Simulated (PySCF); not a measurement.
**From orbital energies to the Hartree-Fock energy**

System: C2H6NO (SMILES CC(N)=[OH+]), charge +1, singlet, at a GFN2-xTB geometry. Level: PySCF with HF/pcseg-1. Sums are taken with unrounded values, so a last digit can differ.

Occupied orbital energies (Eh, each doubly occupied): -20.84026, -15.83881, -11.62672, -11.43157, -1.71572, -1.50094, -1.25268, -1.09754, -1.03799, -0.97638, -0.88237, -0.85251, -0.79703, -0.77195, -0.76090, -0.70206. One-electron energy -535.10022 Eh, nuclear repulsion 131.36881 Eh.

Problem. Work out the total energy, and say why twice the sum of orbital energies isn't the electronic energy.

Solution. Twice the sum of the occupied levels is -144.17086 Eh. It holds the one-electron energy once and the electron-electron energy twice, since each pair is counted from both sides: 2Σε = E1 + 2 E2. So E2 = (-144.17086 - (-535.10022))/2 = 195.46468 Eh, and E = E1 + E2 + E_nuc = -208.26673 Eh. PySCF's converged energy is -208.26673 Eh.
